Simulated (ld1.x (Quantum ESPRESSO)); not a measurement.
Scattering properties, PAW potential for francium

Fr (Z = 87), PAW, made with ld1.x (Quantum ESPRESSO) 7.5 (PBE, scalar-relativistic). Core [Xe] 4f14 5d10, reference 6s2 6p6 6d0 7s0 7p0 (charge +1). Waves: 6s (bound): rcut 2.25, rcutus 2.65 bohr; 7s (bound, empty): rcut 2.25, rcutus 2.65 bohr; 6p (bound): rcut 2.85, rcutus 3.50 bohr; 7p (bound, empty): rcut 2.85, rcutus 3.50 bohr; 6d (bound, empty): rcut 4.45, rcutus 4.80 bohr; 6d channel at 0.35 Ry: rcut 4.45, rcutus 4.80 bohr. Local part: all-electron potential smoothed inside 3.65 bohr (lloc = -1). Core correction: Bessel-smoothed model core, default radius (core density twice the valence density). Augmentation charge: BESSEL, radius 2.30 bohr.

The phase is arctan(r·u′/u) with u = r·R(r), unwrapped; energies in Ry, scanned from -4 to 5 Ry. A pole is an energy at which the radial function vanishes at the test radius. The pseudo phase is shifted by a multiple of π to meet the all-electron one at the reference energy, and phase errors are pseudo minus all-electron; the curves can meet again beyond the range given. Levels narrower than the energy grid can be missing from the lists of poles.

Question: For each channel, where are the poles, and over which energies does the pseudopotential scatter like the atom?

Answer:

```json
{"channel": "s", "radius (bohr)": "5.22", "reference energy (Ry)": "-0.44", "poles, all-electron": "-2.47, -0.05, 2.19", "poles, pseudo": "-2.47, -0.04, 4.83", "unbroken range about the reference energy with phases within 0.05 rad": "below 0.5", "phase error 1 Ry above the reference energy (rad)": "+0.073"}
{"channel": "p", "radius (bohr)": "5.22", "reference energy (Ry)": "-0.25", "poles, all-electron": "-1.26, 0.53, 2.99", "poles, pseudo": "-1.26, 0.36, 1.41", "unbroken range about the reference energy with phases within 0.05 rad": "below 0.3", "phase error 1 Ry above the reference energy (rad)": "-2.294"}
{"channel": "d", "radius (bohr)": "5.22", "reference energy (Ry)": "-0.30", "poles, all-electron": "-0.10, 1.57, 4.30", "poles, pseudo": "-0.42, -0.11, 1.45", "unbroken range about the reference energy with phases within 0.05 rad": "-0.3 to 0.5", "phase error 1 Ry above the reference energy (rad)": "-0.082"}
```

The ghost test of this file was not conclusive. Its overlap operator is not positive definite in a basis up to 400 Ry (lowest eigenvalue s -31.31, p -0.25, d -1.45), so the file is unfit for use: the generalised eigenproblem breaks down once the basis is large enough, and its test numbers describe a broken file.

Phases in the d channel:

```json
{"E (Ry)": "-4.00", "all-electron": "1.471", "pseudo": "4.613"}
{"E (Ry)": "-3.76", "all-electron": "1.468", "pseudo": "4.610"}
{"E (Ry)": "-3.52", "all-electron": "1.464", "pseudo": "4.606"}
{"E (Ry)": "-3.28", "all-electron": "1.460", "pseudo": "4.602"}
{"E (Ry)": "-3.04", "all-electron": "1.455", "pseudo": "4.597"}
{"E (Ry)": "-2.80", "all-electron": "1.449", "pseudo": "4.592"}
{"E (Ry)": "-2.56", "all-electron": "1.443", "pseudo": "4.586"}
{"E (Ry)": "-2.32", "all-electron": "1.435", "pseudo": "4.578"}
{"E (Ry)": "-2.08", "all-electron": "1.426", "pseudo": "4.570"}
{"E (Ry)": "-1.84", "all-electron": "1.415", "pseudo": "4.559"}
{"E (Ry)": "-1.60", "all-electron": "1.401", "pseudo": "4.546"}
{"E (Ry)": "-1.36", "all-electron": "1.381", "pseudo": "4.527"}
{"E (Ry)": "-1.12", "all-electron": "1.353", "pseudo": "4.501"}
{"E (Ry)": "-0.88", "all-electron": "1.305", "pseudo": "4.458"}
{"E (Ry)": "-0.64", "all-electron": "1.196", "pseudo": "4.366"}
{"E (Ry)": "-0.40", "all-electron": "0.477", "pseudo": "0.155"}
{"E (Ry)": "-0.16", "all-electron": "-1.493", "pseudo": "-1.501"}
{"E (Ry)": "0.08", "all-electron": "-1.725", "pseudo": "-1.730"}
{"E (Ry)": "0.32", "all-electron": "-1.939", "pseudo": "-1.939"}
{"E (Ry)": "0.56", "all-electron": "-2.795", "pseudo": "-2.847"}
{"E (Ry)": "0.80", "all-electron": "-4.271", "pseudo": "-4.327"}
{"E (Ry)": "1.04", "all-electron": "-4.545", "pseudo": "-4.578"}
{"E (Ry)": "1.28", "all-electron": "-4.644", "pseudo": "-4.671"}
{"E (Ry)": "1.52", "all-electron": "-4.702", "pseudo": "-4.727"}
{"E (Ry)": "1.76", "all-electron": "-4.747", "pseudo": "-4.772"}
{"E (Ry)": "2.00", "all-electron": "-4.793", "pseudo": "-4.818"}
{"E (Ry)": "2.24", "all-electron": "-4.856", "pseudo": "-4.876"}
{"E (Ry)": "2.48", "all-electron": "-4.977", "pseudo": "-4.967"}
{"E (Ry)": "2.72", "all-electron": "-5.473", "pseudo": "-5.170"}
{"E (Ry)": "2.96", "all-electron": "-7.277", "pseudo": "-5.913"}
{"E (Ry)": "3.20", "all-electron": "-7.635", "pseudo": "-7.171"}
{"E (Ry)": "3.44", "all-electron": "-7.735", "pseudo": "-7.524"}
{"E (Ry)": "3.68", "all-electron": "-7.785", "pseudo": "-7.647"}
{"E (Ry)": "3.92", "all-electron": "-7.817", "pseudo": "-7.710"}
{"E (Ry)": "4.16", "all-electron": "-7.841", "pseudo": "-7.748"}
{"E (Ry)": "4.40", "all-electron": "-7.863", "pseudo": "-7.775"}
{"E (Ry)": "4.64", "all-electron": "-7.883", "pseudo": "-7.795"}
{"E (Ry)": "4.88", "all-electron": "-7.906", "pseudo": "-7.810"}
```

Run time: the run behind this took 2.6 s of wall time on one thread (processor not recorded).
